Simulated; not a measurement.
C₂H₂F₂HfO, SMILES `C#[C][Hf]([OH])([F])[F]`, charge 0, multiplicity 1.

Question: Give a relaxed structure at PBE0-D4/def2-TZVP (the Gaussian-basis code of the program). (An estimate is asked.)

Answer: the program gave:
Cartesian coordinates in Å:
```
C 0.912 -2.187 -0.857
C 0.599 -1.114 -0.385
Hf 0.080 0.823 0.484
O -1.716 1.223 0.018
F 1.264 2.145 -0.203
F 0.278 0.724 2.374
H 1.188 -3.131 -1.272
H -2.604 1.518 -0.159
```
Point group Cs.

Wall times of runs on this molecule (8 atoms): PBE0-D4/def2-TZVP relaxation, 40 s; PBE0-D4/def2-TZVP vibrational analysis, 1.8 min. They ran on 4 threads of Arm Neoverse V2. The hosts were shared, and the program was a development build.
